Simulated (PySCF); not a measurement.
Two species compared at the same levels of theory.

First species: CH10O2SSi3.
Atom-mapped SMILES: `[SiH3:1][O:2][C@@H:3]([SiH3:4])[O:5][SiH2:6][SH:7]` (hydrogens: H8, H9, H10 on Si1; H11 on C3; H12, H13, H14 on Si4; H15, H16 on Si6; H17 on S7)

Second species: C8H7O (charge +1).
SMILES: `C[c+]1cc1-c1ccco1`

Levels: PBE0/def2-SVPD for HOMO energy, LUMO energy, HOMO–LUMO gap, static isotropic polarisability and electronic spatial extent ⟨r²⟩ about the centre of nuclear charge; TDDFT PBE0/def2-SVPD for lowest singlet excitation; TDA PBE0/def2-SVPD for lowest triplet excitation (Tamm–Dancoff); GFN2-xTB for rotational constant A and rotational constant C. Geometries: GFN2-xTB. All species are isolated and taken at one optimised geometry, non-relativistic unless stated; the electronic structure was computed with PySCF and density fitting.

The conformers computed, where there is a choice (atom-mapped SMILES and torsion angles):
- `[SiH3:1][O:2][C@@H:3]([SiH3:4])[O:5][SiH2:6][SH:7]`: Si1–O2–C3–Si4 110°, O2–C3–O5–Si6 -7°, C3–O5–Si6–S7 -175°, H–S7–Si6–O5 -2°
- `[CH3:1][c+:2]1[cH:3][c:4]1-[c:5]1[cH:6][cH:7][cH:8][o:9]1`: C3–C4–C5–C6 0°

Values for the first species:

```
HOMO energy                                                       : -7.13 eV
LUMO energy                                                       : -0.38 eV
HOMO–LUMO gap                                                     : 6.75 eV
Lowest singlet excitation                                         : 5.77 eV
Lowest triplet excitation (Tamm–Dancoff)                          : 5.36 eV
Static isotropic polarisability                                   : 118.3 au
Electronic spatial extent ⟨r²⟩ about the centre of nuclear charge : 2173 bohr²
Rotational constant A                                             : 1.728 GHz
Rotational constant C                                             : 0.507 GHz
```

Problem. Estimate the same properties for the second species, and the change in each.

Solution. 
```
                                                         property       first      second  second less first
                                                      HOMO energy    -7.13 eV   -11.71 eV           -4.58 eV
                                                      LUMO energy    -0.38 eV    -6.72 eV           -6.34 eV
                                                    HOMO–LUMO gap     6.75 eV     4.99 eV           -1.76 eV
                                        lowest singlet excitation     5.77 eV     4.70 eV           -1.07 eV
                         lowest triplet excitation (Tamm–Dancoff)     5.36 eV     2.88 eV           -2.48 eV
                                  static isotropic polarisability    118.3 au     94.6 au           -23.7 au
electronic spatial extent ⟨r²⟩ about the centre of nuclear charge  2173 bohr²  1302 bohr²         -871 bohr²
                                            rotational constant A   1.728 GHz   4.696 GHz         +2.968 GHz
                                            rotational constant C   0.507 GHz   0.842 GHz         +0.335 GHz
```

On the first: The principal polarisabilities are 100.5, 118.7 and 135.7 au; their mean is the isotropic value. In wavenumbers S1 is 46500 cm⁻¹ (1 eV = 8065.54 cm⁻¹).

On the second: S1 lies 0.29 eV below the HOMO–LUMO gap; its leading configuration is HOMO→LUMO, weight 0.96. In wavenumbers S1 is 37900 cm⁻¹ (1 eV = 8065.54 cm⁻¹).

Of two timed runs behind this (TDDFT PBE0/def2-SVPD; inputs of 16 to 17 atoms), the shorter needed 43 s of wall time and the longer 99 s, on one thread of Arm Neoverse N1 or Arm Neoverse V1. The hosts were shared, so the times are rough.
